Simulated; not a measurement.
Reaction R1 → P1, each structure at its B3LYP-D3(BJ)/def2-TZVP stationary point, reached from a drawn start; harmonic modes at that level show minima.
R1, F4H2OSi (SMILES F[Si](F)(F)F.O) (charge 0, multiplicity 1):
```xyz
8

Si    -0.533     0.439    -0.878
F      0.426     1.504    -0.233
F      0.248    -0.696    -1.620
F     -1.376     1.204    -1.968
F     -1.567    -0.127     0.162
O      0.944    -0.878     1.140
H      1.517    -0.242     1.582
H      0.341    -1.204     1.816
```
P1, F4H2OSi (SMILES F.O[Si](F)(F)F) (charge 0, multiplicity 1):
```xyz
8

Si     0.7619     0.7844     0.0236
F      1.7673     0.8385     1.2316
F      1.4585     0.1311    -1.2174
F      0.3470     2.2629    -0.3154
O     -0.5332    -0.1305     0.3702
H     -1.1089     0.0962     1.1072
F     -1.5520    -2.3767    -0.7669
H     -1.1407    -1.6060    -0.4331
```

P less R. No zero-point or thermal terms. One arrangement of each flexible species, with no search for the lowest. No counterpoise correction.

Codes used: unnamed code (Gaussian orbitals). All values are computed, each at the level named.

Task: One of these levels gives 245.4 meV for the reaction energy. Which?
A) B3LYP/def2-TZVPPD
B) HF/aug-cc-pV(T+d)Z
C) revPBE/def2-TZVPPD

Result: A, B3LYP/def2-TZVPPD. The others give 308.9 (HF/aug-cc-pV(T+d)Z), 209.2 (revPBE/def2-TZVPPD)

The program is a quantum-chemistry and plane-wave code.
